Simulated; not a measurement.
The nobelium ion No86+, 16 electrons, occupied as [Ne] 3s2 3p4. Method: scalar-relativistic Kohn-Sham, LDA (Slater exchange, VWN5 correlation), spin-polarised, spherical densities, finite nucleus; open shells are filled with parallel spins first (spin-orbit coupling, left out, can overturn this in heavy ions); Fermi nuclear charge, rms radius 5.9 fm (estimated from 0.836 A^(1/3) + 0.57 fm); computed with a radial shooting solver on a logarithmic mesh with Libxc functionals.

Normalised radial functions P(r) = r R(r), r in bohr:

```
   r/bohr * 2s down, o 3p down (the largest magnitude, 4.53, reaches the edge; | marks zero, & curves that meet)
 0.001429                             o          *
 0.001967                             |o           *
 0.002709                             |o             *
 0.003731                             | o             *
 0.005138                             | o            *
 0.007075                             |   o        *
 0.009744                             |     o  *
  0.01342                             |*      o
  0.01848                    *        |         o
  0.02545         *                   |           o
  0.03505  *                          |         o
  0.04826  *                          |   o
  0.06646          *            o     |
  0.09153             o      *        |
    0.126           o              *  |
   0.1722                 o           *
   0.2371                         o   *
   0.3266                            o*
```

2s down: eigenvalue -37423 eV, 1 radial node at r = 0.0138 bohr, <r> = 0.0483 bohr, 90 % of the charge inside 0.0759 bohr. 3p down: eigenvalue -13137.9 eV, 1 radial node at r = 0.0554 bohr, <r> = 0.123 bohr, 90 % of the charge inside 0.183 bohr.

Time and hardware: the calculation behind this took 0.13 s (wall time) on one thread (processor not recorded).
